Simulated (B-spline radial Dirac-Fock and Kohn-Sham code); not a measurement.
# How the levels of berkelium move as electrons are removed

Method: relaxed Dirac-Fock hole states (ΔSCF) with Breit and QED corrections and a finite nucleus. Computed with a radial atomic solver. Each ion is free and in its tabulated ground configuration. The model has no electron correlation.

Reference: Bk⁸⁷⁺, [He] 2s2 2p6, with K (1s) 141168.8 eV. Shifts from it, in eV (a dash: the subshell is empty, belongs to an open shell averaged over j, or its hole state is left out as unreliable):

| ion | configuration | K (1s) |
| --- | --- | --- |
| Bk⁸⁸⁺ | [He] 2s2 2p5 | +706.9 |
| Bk⁸⁹⁺ | [He] 2s2 2p4 | +1420.2 |
| Bk⁹⁰⁺ | [He] 2s2 2p3 | +2139.7 |
| Bk⁹¹⁺ | [He] 2s2 2p2 | +2865.6 |
| Bk⁹²⁺ | [He] 2s2 2p1 | +3597.9 |
| Bk⁹³⁺ | [He] 2s2 | +4336.5 |
| Bk⁹⁴⁺ | [He] 2s1 | – |
| Bk⁹⁵⁺ | 1s2 | +5738.8 |
| Bk⁹⁶⁺ | 1s1 | +8227.8 |
